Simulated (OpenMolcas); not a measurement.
# Exact exchange and the HOMO–LUMO gap of CH6FNSi

CH6FNSi has 10 atoms, charge 0, and is taken as a singlet. As SMILES, `NC(F)[SiH3]`. Geometry: relaxed at PBE0-D4/def2-TZVP. This is one conformer, not always the lowest.

The HOMO–LUMO gap y, in eV, basis cc-pVDZ; a is the functional's share of exact exchange. Programs: OpenMolcas 26.06.

```
functional     program     a  y (eV)
       PBE  OpenMolcas     0    6.35
      BLYP  OpenMolcas     0    6.29
     B3LYP  OpenMolcas   0.2    8.24
      PBE0  OpenMolcas  0.25       ?
     BHLYP  OpenMolcas   0.5   11.09
```

**Question.** Fit y = c + s·a to the known rows and predict PBE0.

**Answer.** 
1. Means of the 4 rows: a = 0.1750, y = 7.992.
2. Σ(Δa)² = 0.1675, Σ(Δa·Δy) = 1.5982, so the slope is 1.5982/0.1675 = 9.5415.
3. Intercept: 7.992 − (9.5415) × 0.1750 = 6.322. The largest residual of the fit is 0.032.
4. PBE0: 6.322 + (9.5415) × 0.25 = 8.71 eV.

The run gave 8.78 eV, so the prediction is off by -0.07 eV, more than the largest residual. Exact exchange lowers occupied levels and raises empty ones. The rows mix families of semi-local functionals, which the line can't see.

Timing: 5 timed runs behind this (inputs of 10 atoms) took 75 to 93 s of wall time each (median 84 s), on one thread of AMD EPYC 7R43 (Zen 3). Launch command of the longest: `pymolcas mol.inp > mol.log`. The hosts were shared with other jobs.
